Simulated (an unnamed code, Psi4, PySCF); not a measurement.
Complex: GeH4 (SMILES [GeH4]) (first 5 atoms) with CH4S (SMILES CS); geometry from B3LYP-D3(BJ)/def2-TZVP, rigid monomers moved along the line of their centres of mass till Ge1···S7 is 5.22 Å.
(charge 0, multiplicity 1):
```json
[
 {"atom": "Ge", "x (Å)": "0.0000", "y (Å)": "0.1343", "z (Å)": "0.1620"},
 {"atom": "H", "x (Å)": "-1.5239", "y (Å)": "0.2853", "z (Å)": "0.2258"},
 {"atom": "H", "x (Å)": "0.4184", "y (Å)": "-1.2362", "z (Å)": "0.7158"},
 {"atom": "H", "x (Å)": "0.6810", "y (Å)": "1.2449", "z (Å)": "0.9731"},
 {"atom": "H", "x (Å)": "0.4596", "y (Å)": "0.2324", "z (Å)": "-1.3049"},
 {"atom": "C", "x (Å)": "0.9910", "y (Å)": "-0.4624", "z (Å)": "5.4773"},
 {"atom": "S", "x (Å)": "-0.8200", "y (Å)": "-0.3900", "z (Å)": "5.2943"},
 {"atom": "H", "x (Å)": "1.4610", "y (Å)": "-0.8616", "z (Å)": "4.5809"},
 {"atom": "H", "x (Å)": "1.3220", "y (Å)": "0.5650", "z (Å)": "5.6187"},
 {"atom": "H", "x (Å)": "1.2763", "y (Å)": "-1.0481", "z (Å)": "6.3485"},
 {"atom": "H", "x (Å)": "-1.0212", "y (Å)": "-1.7046", "z (Å)": "5.1083"}
]
```

Monomers are frozen at their geometry in the pair; levels with a basis set take the counterpoise correction. Rows marked so take none.

Cores are frozen in the correlated methods. Filled d and f shells under p-block atoms count as core. CBS: X⁻³ extrapolation of the correlation energy, Hartree–Fock from the larger set. Rows in 3-21G, 6-31G* carry no dispersion term and start afresh at each structure (6-31G* with six Cartesian d functions); the Pople sets are all-electron and without relativity.

Programs: unnamed code (Gaussian orbitals); Psi4 for SAPT; PySCF for 3-21G rows, 6-31G* rows, the dispersion terms.

```json
[
 {"level": "HF/3-21G (no counterpoise)", "interaction energy (meV)": "-17.4"},
 {"level": "PBE-D3(BJ)/def2-TZVPPD", "interaction energy (meV)": "-26.8"},
 {"level": "PBE-D4/def2-TZVPPD", "interaction energy (meV)": "-27.1"},
 {"level": "B3LYP/6-31G*", "interaction energy (meV)": "?"},
 {"level": "M06-2X/6-31G* (no counterpoise)", "interaction energy (meV)": "-21.1"},
 {"level": "MP2/def2-SVPD", "interaction energy (meV)": "-21.3"},
 {"level": "MP2/def2-TZVPPD", "interaction energy (meV)": "-21.7"},
 {"level": "MP2/CBS(def2-SVPD, def2-TZVPPD)", "interaction energy (meV)": "-22.0"},
 {"level": "SAPT0/aug-cc-pVDZ", "interaction energy (meV)": "?"}
]
```

Problem. What belongs in the gaps?

Solution. 
- B3LYP/6-31G*, interaction energy (meV): 0.7
- SAPT0/aug-cc-pVDZ, interaction energy (meV): -23.0

The unnamed code is a first-principles code.
